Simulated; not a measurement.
Reactions of CH9AlSi2 (`[SiH3][CH2][AlH][SiH3]`).

Calculated with an electronic-structure code (gas phase, PBE0-D4/def2-TZVP geometries, no zero-point term in ΔE). CCSD(T)/CBS adds triple-zeta CCSD(T) − MP2 to the extrapolated MP2 energy (def2 sets, frozen cores). This one scheme is used for every species. For Ge, Se outer-core shells are correlated without core-valence functions, which leaves a few kJ/mol of doubt a bond. Scalar relativity is left out up to krypton. One conformer a species, not always the lowest.

Question: Order these by ΔE at CCSD(T)/CBS, lowest first. (An estimate is asked.)
A. `[SiH3][CH2][AlH][SiH3]` + `[GeH3][SeH]` → `[SiH3][Se][GeH3]` + `[AlH2][CH2][SiH3]`
B. `[SiH3][CH2][AlH][SiH3]` + H₂S → `[SiH3][AlH][SH]` + `C[SiH3]`
C. `[SiH3][CH2][AlH][SiH3]` + H–F → `[F][AlH][CH2][SiH3]` + SiH₄
D. `[SiH3][CH2][AlH][SiH3]` + `N[SiH](N)O` → `N[SiH](N)O[SiH3]` + `[AlH2][CH2][SiH3]`
E. `[SiH3][CH2][AlH][SiH3]` + `BN[SiH2]F` → `BN([SiH3])[SiH2]F` + `[AlH2][CH2][SiH3]`
F. `[SiH3][CH2][AlH][SiH3]` + `O[SiH3]` → `[SiH3][O][AlH][SiH3]` + `C[SiH3]`

Answer: C (-191.1 kJ/mol), F (-156.6 kJ/mol), B (-116.0 kJ/mol), D (-100.8 kJ/mol), A (-64.6 kJ/mol), E (-35.9 kJ/mol).

Largest T1 diagnostic: 0.013, for `[SiH3][O][AlH][SiH3]`.

Wall-clock times of runs on species here: PBE0-D4/def2-TZVP vibrational analysis (12 runs), 1.2 s to 2.7 min each. They ran on 2 to 4 threads of various Arm Neoverse and Intel Xeon processors (where recorded). Some shared hosts; development build.
